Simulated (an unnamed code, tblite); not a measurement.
Removing and adding an electron: (H2Al-mu-NHMe)3 (C3H18Al3N3). The state is a singlet with charge 0. Geometry: PBE-D4/def2-SVP. The unnamed code, gas phase; energy differences of separate SCF runs; the oxidised species was run as a doublet alone; the reduced species was run as a doublet alone.

```tsv
atom	x (Å)	y (Å)	z (Å)
Al1	1.8361	-1.0071	-0.5230
H2	3.1011	-0.0155	-0.5590
H3	1.9597	-2.5520	-0.9620
N4	0.4017	-0.1852	-1.6031
C5	0.9226	0.1471	-2.9585
Al6	-0.4461	1.4009	-0.8008
H7	-1.5121	1.9856	-1.8568
H8	0.7226	2.3229	-0.1869
N9	-1.4439	0.6680	0.7453
C10	-2.9234	0.6807	0.5709
Al11	-0.8864	-1.1441	1.2889
H12	-1.4014	-1.3984	2.7936
H13	-1.3068	-2.1165	0.0739
N14	1.0772	-1.0197	1.3081
C15	1.5950	0.0396	2.2162
H16	-0.3235	-0.9160	-1.7061
H17	1.3904	-0.7337	-3.4487
H18	1.7027	0.9307	-2.8674
H19	0.1218	0.5341	-3.6229
H20	-1.2195	1.2964	1.5336
H21	-3.1987	0.0219	-0.2765
H22	-3.3039	1.6962	0.3393
H23	-3.4455	0.3047	1.4771
H24	1.3762	-1.9332	1.6893
H25	1.4044	1.0348	1.7661
H26	1.1072	0.0001	3.2145
H27	2.6921	-0.0424	2.3548
```

The xTB rows come from tblite. HOMO above LUMO, or a gap near zero within one spin, warns that the state may not be the lowest or that an electron is smeared out.

**Question.** Estimate orbital energies and vertical ionisation energies and electron affinities at: GFN1-xTB; GFN2-xTB; PBE-D4/def2-TZVP; BLYP-D4/def2-TZVP; PBE0-D4/def2-TZVP.

**Answer.** 
```csv
level,−HOMO (eV),vertical IE (eV),−LUMO (eV),vertical EA (eV),HOMO–LUMO gap (eV),IE − EA (eV),remarks
GFN1-xTB,10.70,12.97,4.42,2.35,6.28,10.62,–
GFN2-xTB,10.35,12.51,4.52,2.13,5.84,10.38,–
PBE-D4/def2-TZVP,6.36,8.63,0.80,–,5.56,–,gap within one spin near zero (+1 doublet)
BLYP-D4/def2-TZVP,6.27,8.61,0.67,–,5.60,–,gap within one spin near zero (+1 doublet)
PBE0-D4/def2-TZVP,7.61,9.25,0.01,-1.09,7.59,10.35,HOMO above zero (-1 doublet)
```

Run but left out: PBE-D4/def2-TZVP, BLYP-D4/def2-TZVP (charge -1 doublet: an occupied level 0.04 to 0.05 eV above an empty one).   A HOMO above zero means that the electron is unbound at that level or that self-interaction error raises the level; the energy of removing that electron tells which. Raw xTB energy differences between charge states are shifted by several eV; the methods need an empirical correction for them. Sets without diffuse functions give affinities that are too small. A negative affinity means that the extra electron isn't bound; its size then hangs on the basis.

Wall time of the runs with 27 atoms in the input: BLYP-D4/def2-TZVP single point in the unnamed code (2 runs), 8 to 18 s each on 4 threads; PBE-D4/def2-TZVP single point in the unnamed code (2 runs), 9.5 to 17 s each on 4 threads; PBE0-D4/def2-TZVP single point in the unnamed code (3 runs), 17 s to 3 min each on 4 threads. They ran on Arm Neoverse V2. The hosts were shared, and the unnamed code was a development build.
